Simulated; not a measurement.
All-electron atom: Lv I in [Rn] 5f14 6d9.75 7s2 7p4 6f0.25 (fractional occupations, a model configuration). Calculated with a radial shooting solver on a logarithmic mesh with Libxc functionals: Dirac Kohn-Sham, LDA (Slater exchange, Perdew-Wang correlation), spin-unpolarised, spherical densities, finite nucleus; open shells are shared between the two j in proportion to 2j + 1; Fermi nuclear charge, rms radius 6.12 fm (estimated from 0.836 A^(1/3) + 0.57 fm).

Normalised radial functions P(r) = r R(r) (large component), r in bohr:

```
   r/bohr * 6d3/2, o 7p1/2 (the largest magnitude, 1.01, reaches the edge; | marks zero, & curves that meet)
 0.002112                             *o
 0.003125                             *o
 0.004662                             * o
   0.0069                             * o
  0.01029                             |* o
  0.01523                             |* o
  0.02273                             | o*
  0.03363                             o    *
  0.05018                          o  |      *
  0.07426                          o  |      *
   0.1108                             *o
   0.1639                    *        |    o
   0.2446                        *   o|
    0.362                      o      |          *
     0.54                             |   o     *
   0.7991               *             |         o
    1.192  *                    o     |
    1.764         o *                 |
    2.632            o          *     |
    3.895                      o     *|
    5.811                            o*
      8.6                             &
    12.83                             &
    18.99                             &
    28.33                             &
    41.92                             &
    62.54                             &
    92.55                             &
```

6d3/2: eigenvalue -31.857 eV, 3 radial nodes at r = 0.109, 0.278, 0.641 bohr, <r> = 1.35 bohr, 90 % of the charge inside 1.98 bohr. 7p1/2: eigenvalue -12.695 eV, 5 radial nodes at r = 0.0327, 0.101, 0.231, 0.482, 1.05 bohr, <r> = 2.30 bohr, 90 % of the charge inside 3.38 bohr.

Cost: the calculation behind this took 0.38 s on one thread (processor not recorded).
